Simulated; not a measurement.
Isolated molecules relaxed with PBE0-D4/def2-TZVP; ΔE leaves out vibrations. CBS: MP2 limit from def2 TZ/QZ plus the TZ coupled-cluster correction, frozen cores. DFT in def2-TZVPP. Each species was taken in one conformer, which may not be the lowest.

`N[Si](N)(N)O` + `BCCB` → `N[SiH](N)N` + `BCC(B)O`  (redistribution)

| level | ΔE (kJ/mol) | difference from CCSD(T)/CBS |
| --- | --- | --- |
| PBE-D4 | 221.3 | -0.2 |
| r2SCAN-D4 | 228.1 | 6.6 |
| ωB97X-V | 209.0 | -12.5 |
| B2PLYP | 212.8 | -8.7 |
| PBE | 218.6 | -2.9 |
| r2SCAN | 227.7 | 6.2 |
| PBE0 | 221.5 | 0.0 |
| SCS-MP2/def2-QZVPP | 219.5 | -2.0 |
| HF/CBS(def2) | 175.5 | -46.0 |
| CCSD/CBS(def2) | 214.8 | -6.7 |
| CCSD(T)/CBS | 221.5 | 0 |

Largest T1 diagnostic among the species: 0.011.

The D4 term adds +4.4 kJ/mol with B3LYP and +2.1 kJ/mol with PBE0; it sums over pairs of atoms, weighted by their polarisabilities, and B3LYP, whose exchange is more repulsive, gets the larger term. In def2-TZVPP, CCSD(T) changes the Hartree–Fock value by +44.5 kJ/mol (the triples alone add +6.7 kJ/mol) and MP2 changes it by +62.2 kJ/mol.

B3LYP here is the variant with VWN-RPA as its local correlation; programs differ in this.

CCSD(T)/CBS has its own doubt, a few kJ/mol and more with outer-core shells, so smaller differences from it don't rank the levels.

Wall times of runs on species here (11 to 13 atoms): PBE-D4/def2-TZVPP single point (4 runs), 2 to 3.6 s each; r2SCAN-D4/def2-TZVPP single point (4 runs), 3.7 to 6 s each; PBE0-D4/def2-TZVP relaxation (4 runs), 18 to 81 s each; CCSD(T)/def2-TZVPP single point (4 runs), 83 s to 7.6 min each. They ran on 2 to 4 threads of Arm Neoverse V1 or Arm Neoverse V2. The hosts were shared with other jobs. The program was a development build.
